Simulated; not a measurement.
`[GeH3][SiH2][SiH2][GeH3]`. Charge 0, multiplicity 1.

Z-matrix (Å, degrees):
```
Ge
Si 1 2.380
H 1 1.538 2 110.1
H 1 1.538 2 111.2 3 120.2
H 1 1.538 2 110.3 3 -119.3
Si 2 2.335 1 109.7 3 62.9
H 2 1.490 1 109.0 3 -56.7
H 2 1.490 1 109.6 3 -175.1
Ge 6 2.380 2 109.7 1 -55.7
H 6 1.490 2 110.9 1 -177.0
H 6 1.490 2 109.3 1 63.7
H 9 1.538 6 110.3 2 -56.1
H 9 1.538 6 110.1 2 63.2
H 9 1.538 6 111.2 2 -176.5
```

(1) List the harmonic frequencies (cm⁻¹, unscaled) at PBE0-D4/def2-TZVP. (An estimate is asked.)

(2) Is this a minimum?

(3) Give the ideal-gas thermochemistry at 298.15 K and 1 bar (rigid rotor, harmonic oscillator; point group C2, symmetry number 2).

Results:

(1) Computed: 22, 63, 67, 102, 111, 308, 321, 346, 358, 420, 421, 460, 492, 533, 634, 670, 682, 738, 803, 805, 882, 882, 883, 884, 909, 928, 2141, 2143, 2148, 2150, 2151, 2154, 2199, 2204, 2211, 2216.

(2) Yes, all 36 modes are real.

(3) Zero-point energy 212.0 kJ/mol; H(298) − E = 242.1 kJ/mol; entropy 436.3 J/(mol·K), of which translation 175.6, rotation 122.0, vibration 138.7; G(298) − E = 112.1 kJ/mol. Modes under 100 cm⁻¹ are hindered rotations or soft bends, so the harmonic entropy is rough.

Wall times of runs on this molecule (14 atoms): PBE0-D4/def2-TZVP relaxation, 46 s; PBE0-D4/def2-TZVP vibrational analysis, 6.6 min. They ran on 4 threads of Arm Neoverse V2. The hosts were shared, and the program was a development build.
